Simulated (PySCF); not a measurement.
Species: C7H11O (doublet state).
Z-matrix (Å and degrees, GFN2-xTB geometry), rows numbered from 1:
```
C 
C   1  1.2936
C   2  1.4557  1  142.48
C   3  1.5367  2  111.53  1   120.54
C   4  1.5202  3  111.18  2    61.91
C   4  1.5394  3  114.50  2   -70.92
C   6  1.5288  4   84.97  3  -112.36
O   7  1.4267  6   91.80  4    -1.33
H   1  1.0803  2  122.20  3  -179.78
H   1  1.0939  2  123.98  3     1.13
H   3  1.1015  2  111.20  1    -0.48
H   3  1.0938  2  110.01  1  -119.33
H   5  1.0879  4  109.14  3   -61.94
H   5  1.0873  4  110.15  3   177.71
H   5  1.0871  4  110.16  3    58.00
H   6  1.0866  4  114.51  3   132.44
H   6  1.0866  4  115.13  3     3.83
H   7  1.0942  6  115.57  4   113.65
H   7  1.0934  6  115.82  4  -116.54
```

The hyperfine couplings belong to this conformer and change with its torsions.

The species is `C=[C]C[C@]1(C)CCO1` [radical].

Method: UKS B3LYP, pcH-1 on C H O, non-relativistic, mean-field spin-orbit, GIAO (PySCF). Isolated species at its GFN2-xTB geometry (one conformer only). The geometry wasn't refined by DFT: couplings that depend on bond lengths, twists or pyramidal angles can differ widely from those at the functional's own minimum. Stability of the SCF solution: not tested.

(1) Break the g tensor into its mass correction, gauge correction and orbital-Zeeman/spin–orbit terms.

(2) What are the electron Larmor frequencies g μB B/h along the three axes at 330 mT?

(3) What effective moment and Curie constant follow for a powder?

(4) In a frozen sample, at which fields do the three g values resonate at 9.5, 34, 94 and 263 GHz (hyperfine left aside), and which band first spreads them over more than twice a line width of 1.0 mT?

Answers

(1) 
```csv
Δg (ppm),1,2,3
relativistic mass correction,-145,-145,-145
gauge correction,25,9,20
orbital Zeeman/spin–orbit,-644,-27,695
total,-764,-163,570
```

So g = 2.00156, 2.00216, 2.00289 and g_iso = 2.00220; the tensor is rhombic: the two nearest values differ by 45 % of g3 − g1. Axes: g2 points within 12° of the C1–H10 bond.

(2) 9.2447, 9.2475, 9.2509 GHz for g1, g2 and g3, a range of 6.2 MHz.

(3) With the mean of g² = 4.0088 and S(S+1) = 0.75: μ_eff = √(⟨g²⟩S(S+1)) = 1.734 μB and χT = 0.12505·⟨g²⟩·S(S+1) = 0.376 cm³ K/mol (cgs; spin-Hamiltonian part alone).

(4) 
```
band    GHz  B(g3) mT  B(g2) mT  B(g1) mT  spread mT
   X    9.5    338.89    339.01    339.11       0.23
   Q   34.0   1212.86   1213.30   1213.67       0.81
   W   94.0   3353.20   3354.43   3355.43       2.24
   J  263.0   9381.82   9385.26   9388.08       6.26
```

The spread grows in proportion to the frequency. W band is the first where it exceeds 2.0 mT.

Largest spin populations (Mulliken): C2 (+0.98), C1 (-0.16), H10 (+0.10) and H11 (+0.07). No atom but C2 exceeds +0.15. The positive populations add up to 1.21 and the negative ones to -0.21, together 2S = 1.

The HOMO–LUMO gaps are 6.19 eV among the α and 4.84 eV among the β orbitals.

The PySCF run behind this (19 atoms in its input) took 82 s (wall time) on one thread of Arm Neoverse V2, with a peak memory of 1.1 GiB. The host was shared with other jobs, which can slow a run.
